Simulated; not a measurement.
Reactions of BClGaH₃, SMILES `Cl[BH][GaH2]`.

Computed with an electronic-structure code on PBE0-D4/def2-TZVP structures; ΔE is electronic, products minus reactants. CBS: MP2 limit from def2 TZ/QZ plus the TZ coupled-cluster correction, frozen cores. This one scheme is used for every species. DFT in def2-TZVPP. Elements past krypton have def2 core potentials. For Ga, I, Se outer-core shells are correlated without core-valence functions, which leaves a few kJ/mol of doubt a bond. Scalar relativity is left out up to krypton. One conformer a species, not always the lowest.

| reaction | LDA (SPW92) (kJ/mol) | MP2/CBS(def2) (kJ/mol) |
| --- | --- | --- |
| `Cl[BH][GaH2]` + NH₃ → `NBCl` + `[GaH3]` | -161 | -151 |
| `Cl[BH][GaH2]` + HI → `[GaH2][I]` + `BCl` | -142 | -169 |
| `Cl[BH][GaH2]` + H₂Se → `ClB[SeH]` + `[GaH3]` | -94 | -98 |
| `Cl[BH][GaH2]` + `CBF` → `CB(F)BCl` + `[GaH3]` | 11 | 19 |
| `Cl[BH][GaH2]` + `O[SiH](S)Cl` → `S[SiH](Cl)[O][GaH2]` + `BCl` | -88 | -115 |
| `Cl[BH][GaH2]` + `C1CO1` → `ClBC1CO1` + `[GaH3]` | -34 | -29 |
| `Cl[BH][GaH2]` + `N=CO` → `O/C=[N]/[GaH2]` + `BCl` | -48 | -62 |
| `Cl[BH][GaH2]` + `[SiH3]N[SiH3]` → `[SiH3][N]([SiH3])[GaH2]` + `BCl` | -70 | -92 |

(1) Give the CCSD(T)/CBS values in the same order. (Estimate.)

Largest T1 diagnostic: 0.016, for `O/C=[N]/[GaH2]`.

## Answers

(1) The calculation gave: -145, -157, -88, 17, -108, -24, -52, -83 kJ/mol.

Wall-clock times of runs on species here (2 to 12 atoms): PBE0-D4/def2-TZVPP single point (19 runs), 0.35 to 4.9 s each; PBE0-D4/def2-TZVP vibrational analysis (19 runs), 3.1 s to 3.1 min each. They ran on 2 to 4 threads of various AMD EPYC, Arm Neoverse and Intel Xeon processors (where recorded). Some hosts were shared, so the times are rough. The program was a development build.
